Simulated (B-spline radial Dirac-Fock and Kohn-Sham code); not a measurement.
Magnetic form factor of the 4f shell of No⁵⁰⁺

System: No⁵⁰⁺, [Kr] 4d10 4f6.

Model: configuration-average Dirac-Fock orbitals. Program: a radial B-spline solver. ⟨j_K⟩ is the integral of the 4f radial density with the spherical Bessel function j_K(4πsr), s = sin θ/λ.

| s (Å⁻¹) | ⟨j0⟩ | ⟨j2⟩ | ⟨j4⟩ | ⟨j6⟩ |
| --- | --- | --- | --- | --- |
| 0 | 1.0000 | 0.0000 | 0.0000 | 0.0000 |
| 0.05 | 0.9985 | 0.0006 | 0.0000 | 0.0000 |
| 0.1 | 0.9942 | 0.0023 | 0.0000 | 0.0000 |
| 0.15 | 0.9870 | 0.0052 | 0.0000 | 0.0000 |
| 0.2 | 0.9770 | 0.0091 | 0.0000 | 0.0000 |
| 0.25 | 0.9643 | 0.0142 | 0.0001 | 0.0000 |
| 0.3 | 0.9490 | 0.0202 | 0.0002 | 0.0000 |
| 0.35 | 0.9312 | 0.0271 | 0.0003 | 0.0000 |
| 0.4 | 0.9111 | 0.0349 | 0.0005 | 0.0000 |
| 0.45 | 0.8887 | 0.0434 | 0.0008 | 0.0000 |
| 0.5 | 0.8644 | 0.0527 | 0.0012 | 0.0000 |
| 0.6 | 0.8104 | 0.0727 | 0.0023 | 0.0000 |
| 0.7 | 0.7506 | 0.0941 | 0.0041 | 0.0001 |
| 0.8 | 0.6867 | 0.1160 | 0.0066 | 0.0002 |
| 0.9 | 0.6202 | 0.1377 | 0.0100 | 0.0005 |
| 1 | 0.5529 | 0.1582 | 0.0143 | 0.0008 |
| 1.1 | 0.4862 | 0.1770 | 0.0194 | 0.0013 |
| 1.2 | 0.4212 | 0.1936 | 0.0254 | 0.0020 |
| 1.4 | 0.3010 | 0.2183 | 0.0397 | 0.0043 |
| 1.6 | 0.1984 | 0.2307 | 0.0558 | 0.0080 |

Radial moments of the shell: ⟨r²⟩ = 0.07878, ⟨r⁴⟩ = 0.009819, ⟨r⁶⟩ = 0.001783 in powers of bohr.

Values without a named source are computed, but for edge energies of neutral atoms, which are taken from tables.
